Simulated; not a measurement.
Values are calculated unless marked as measured or tabulated.
Question: Species: the mendelevium ion Md+. Configuration: [Rn] 5f13 7s0.5 7p0.5 (fractional occupations, a model configuration). Code: a radial shooting solver on a logarithmic mesh with Libxc functionals. Model: Dirac Kohn-Sham, LDA (Slater exchange, Perdew-Wang correlation), spin-unpolarised, spherical densities, point nucleus; open shells fill j = l - 1/2 first. Some entries of the table are withheld. Estimate them.

orbital  occ.  eigenvalue (hartree)  <1/r> (bohr^-1)
1s1/2       2             -5370.690              (1)
2s1/2       2             -1040.678            38.24
2p1/2       2             -1005.956            38.04
2p3/2       4             -779.4444            25.41
3s1/2       2             -270.3061            13.70
3p1/2       2             -254.6250              (2)
3p3/2       4             -201.1606              (3)
3d3/2       4                   (4)            10.11
3d5/2       6                   (5)            9.507
4s1/2       2             -72.53676            5.867
4p1/2       2             -65.30937            5.743
4p3/2       4             -50.72063            4.589
4d3/2       4             -39.59102            4.420
4d5/2       6             -37.02226            4.207
4f5/2       6             -22.33975            3.973
4f7/2       8             -21.62172            3.893
5s1/2       2             -16.92028            2.671
5p1/2       2             -13.92644              (6)
5p3/2       4             -10.09155              (7)
5d3/2       4              -5.78727            1.888
5d5/2       6              -5.22436            1.800
6s1/2       2              -2.55536            1.101
6p1/2       2              -1.66841           0.9726
6p3/2       4              -1.09214           0.7741
5f5/2       6              -0.52005            1.267
5f7/2       7              -0.44114            1.221
7s1/2     0.5              -0.38188           0.3687
6d3/2       0              -0.26833           0.4536
6d5/2       0              -0.24440           0.4192
7p1/2     0.5              -0.24285           0.2921
7p3/2       0              -0.19641           0.2476
6f5/2       0              -0.04314           0.1078
6f7/2       0              -0.04302           0.1075

Answer: 
(1) 1s1/2 <1/r> (bohr^-1): 148.0
(2) 3p1/2 <1/r> (bohr^-1): 13.56
(3) 3p3/2 <1/r> (bohr^-1): 10.20
(4) 3d3/2 eigenvalue (hartree): -177.4623
(5) 3d5/2 eigenvalue (hartree): -167.2878
(6) 5p1/2 <1/r> (bohr^-1): 2.554
(7) 5p3/2 <1/r> (bohr^-1): 2.107

The calculation behind this needed 0.25 s (wall time) on one thread (processor not recorded).
